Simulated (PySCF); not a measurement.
Ga(Cl)3(SH2) (Cl₃GaH₂S), SMILES S.[Cl][Ga]([Cl])[Cl] (of its parts, which are bonded in the computed structure), neutral, multiplicity 1.

Coordinates come from a ωB97X-D3(BJ)/def2-SVP optimisation. The geometry has at least one imaginary mode, so it is a saddle point at that level. The structure was generated by enumeration; whether it is a known compound was not checked.

Two levels are set side by side: TDA-PBE/def2-SVPD (PySCF) and TDA-PBE0/def2-SVPD (PySCF). Vertical, same geometry. The lowest singlet is HOMO→LUMO 99 % with PBE and HOMO→LUMO 95 % with the other functional; states are paired by order. Differences are taken from unrounded values.

```csv
quantity,TDA-PBE0
lowest singlet excitation (eV),6.32
lowest triplet excitation (TDA) (eV),5.99
```

Task: What does TDA-PBE give, and how far is it from TDA-PBE0? (Estimate from the structure and the level; the computed values follow.)

Result: 
```json
[
 {"quantity": "lowest singlet excitation (eV)", "TDA-PBE": "5.43", "TDA-PBE minus TDA-PBE0": "-0.90"},
 {"quantity": "lowest triplet excitation (TDA) (eV)", "TDA-PBE": "5.17", "TDA-PBE minus TDA-PBE0": "-0.82"}
]
```

A lower first singlet is the usual sign of a functional without exact exchange. Differences between two approximate levels are no errors against the true value.

Rough cost on one machine, each run with all the roots and properties that it gave: TDA-PBE0 against TDA-PBE about 3 times.
